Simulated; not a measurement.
Results of a calculation; reference values are marked as such.
Ionisation ladder of rutherfordium, from Rf to Rf12+. Each ion is in the ground configuration listed by NIST, and IE = E(next ion) - E(this ion). Code: a radial shooting solver on a logarithmic mesh with Libxc functionals. Model: scalar-relativistic Kohn-Sham, r2SCAN, spin-polarised, spherical densities, finite nucleus; open shells are filled with parallel spins first (spin-orbit coupling, left out, can overturn this in heavy ions); meta-GGA in the generalised Kohn-Sham scheme; Fermi nuclear charge, rms radius 5.95 fm (estimated from 0.836 A^(1/3) + 0.57 fm).

| species | configuration | E (hartree) | IE, Delta-SCF (eV) | <r> HOMO (bohr) | IE, NIST (eV) | kind | error (eV) |
|---|---|---|---|---|---|---|---|
| Rf | [Rn] 5f14 6d2 7s2 | -38465.6433 | 5.970 | 2.75 | 6.02 | theory | -0.050 |
| Rf+ | [Rn] 5f14 6d1 7s2 | -38465.4239 | 13.788 | 2.42 | 14.35 | theory | -0.562 |
| Rf2+ | [Rn] 5f14 7s2 | -38464.9172 | 23.409 | 2.85 | 23.84 | theory | -0.431 |
| Rf3+ | [Rn] 5f14 7s1 | -38464.0569 | 31.713 | 2.71 | 31.87 | theory | -0.157 |
| Rf4+ | [Rn] 5f14 | -38462.8915 | 65.929 | 0.928 | 64 | theory | +1.929 |
| Rf5+ | [Rn] 5f13 | -38460.4686 | 85.189 | 0.905 | 77 | theory | +8.189 |
| Rf6+ | [Rn] 5f12 | -38457.3380 | 105.43 | 0.885 | 102 | theory | +3.4 |
| Rf7+ | [Rn] 5f11 | -38453.4634 | 126.56 | 0.866 | 119 | theory | +7.6 |
| Rf8+ | [Rn] 5f10 | -38448.8124 | 148.50 | 0.850 | 146 | theory | +2.4 |
| Rf9+ | [Rn] 5f9 | -38443.3551 | 171.18 | 0.834 | 169 | theory | +2.2 |
| Rf10+ | [Rn] 5f8 | -38437.0643 | 194.55 | 1.24 | 193 | theory | +1.5 |
| Rf11+ | [Rn] 5f7 | -38429.9148 | 227.39 | 1.22 | 225 | theory | +2.4 |
| Rf12+ | [Rn] 5f6 | -38421.5584 | 252.73 | 1.20 | 244 | theory | +8.7 |

Reference values: NIST Atomic Spectra Database (exp. = measured, semi-emp. = semi-empirical, theory = theoretical value adopted there). The ionisation energy per charge of the ion left behind rises most, in proportion, at Rf4+ ([Rn] 5f14), from 7.928 to 13.186 eV. Open shells are spherical and high-spin; term and fine-structure splittings are not resolved. Spin-orbit splitting is averaged out at the scalar-relativistic level.

Cost: 14 timed runs behind this took 0.25 to 3.2 s of wall time each (median 0.29 s), on one thread (processor not recorded).
